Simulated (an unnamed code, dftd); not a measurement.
Species: BHSCl, charge 0, doublet. BHSCl (SMILES [S]BCl, doublet).
B3LYP-D3(BJ)/def2-TZVP minimum from the unnamed code:
```
B
H 1 1.1898
S 1 1.7544 2 118.32
Cl 1 1.7588 2 119.49 3 180.00
```
Charge 0, spin multiplicity 2.

Quantity: enthalpy of formation at 298 K (by atomisation, with harmonic B3LYP-D3(BJ) thermal terms and the atoms' measured values of the G2/97 table; no spin-orbit terms), in kcal/mol. Open shells are spin-unrestricted; no spin-orbit coupling. Correlated methods leave the cores frozen. Rows without X2C or -DK are non-relativistic. CBS(X,Y): correlation extrapolated as X^-3, Hartree-Fock from the larger set. A bracket is a step between two methods taken in the basis named. Functionals run without relativity, which enters their misses. Double hybrids freeze cores in their MP2 part. '+ core + X2C': CCSD(T) terms for core correlation (cc-pwCVTZ, 1s frozen past Ne) and scalar relativity (cc-pVTZ-DK). For partners of very few electrons the exact lower level stands in for a higher one.

```tsv
level	program	enthalpy of formation at 298 K (kcal/mol)	difference against the last row
PBE-D4/def2-TZVPD	unnamed code + dftd4	-19.1	-12.4
B3LYP-D4/def2-TZVPD	unnamed code + dftd4	-7.5	-0.8
PBE0/def2-TZVPD	unnamed code	-11.6	-4.9
B2GP-PLYP-D3(BJ)/def2-TZVPD	unnamed code + dftd3	-5.4	1.3
B2GP-PLYP-D4/def2-TZVPD	unnamed code + dftd4	-4.4	2.3
MP2/CBS(cc-pV(T+d)Z,cc-pV(Q+d)Z)	unnamed code	-14.3	-7.6
CCSD/cc-pV(T+d)Z	unnamed code	10.4	17.1
CCSDT(Q)/cc-pV(D+d)Z	unnamed code	16.8	23.5
CCSD(T)/CBS(cc-pV(T+d)Z,cc-pV(Q+d)Z) + [CCSDT(Q) - CCSD(T)]/cc-pV(D+d)Z + core + X2C	unnamed code	-6.7	0.0
```
